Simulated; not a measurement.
Results of a calculation; reference values are marked as such.
Valence configurations of Rg I (all share [Rn]). Code: a radial shooting solver on a logarithmic mesh with Libxc functionals. Model: Dirac Kohn-Sham, BLYP, spin-unpolarised, spherical densities, finite nucleus; open shells fill j = l - 1/2 first; Fermi nuclear charge, rms radius 6.05 fm (estimated from 0.836 A^(1/3) + 0.57 fm). Energies are relative to 5f14 6d10 7s1; eigenvalues in eV.

| valence | E (eV) | e(5f5/2) | e(5f7/2) | e(6d3/2) | e(6d5/2) | e(7p1/2) |
|---|---|---|---|---|---|---|
| 5f14 6d9 7s2 | -2.819 | -66.737 | -60.910 | -8.961 | -6.139 | - |
| 5f14 6d10 7s1 | 0.000 | -65.320 | -59.494 | -8.050 | -5.329 | - |
| 5f14 6d9 7s1 7p1 | 3.470 | -68.033 | -62.205 | -10.129 | -7.256 | -3.269 |
| 5f14 6d10 7p1 | 6.073 | -66.595 | -60.770 | -9.217 | -6.445 | -3.040 |
| 5f13.5 6d10 7s1.5 | 26.453 | -69.176 | -63.277 | -9.012 | -6.111 | - |
| 5f13 6d10 7s2 | 54.665 | -73.143 | -67.170 | -10.052 | -6.969 | - |
| 5f13 6d10 7s1 7p1 | 61.125 | -74.468 | -68.494 | -11.259 | -8.128 | -3.306 |
| 5f12 6d10 7s2 7p1 | 123.39 | -82.717 | -76.594 | -13.553 | -10.056 | -3.639 |
| 5f12 6d9 7s2 7p2 | 130.43 | -85.800 | -79.673 | -15.845 | -12.193 | -4.541 |
| 5f12 6d10 7s1 7p2 | 130.49 | -83.931 | -77.808 | -14.639 | -11.100 | -4.227 |

A standard periodic table (an extrapolation for this element) lists [Rn] 5f14 6d10 7s1 as the ground configuration; this level of theory puts 5f14 6d9 7s2 lower, by 2.819 eV. The energies are those of spherical spin-averaged densities, not of single terms.

Cost: 10 timed runs behind this took 0.23 to 0.24 s of wall time each (median 0.24 s), on one thread (processor not recorded).
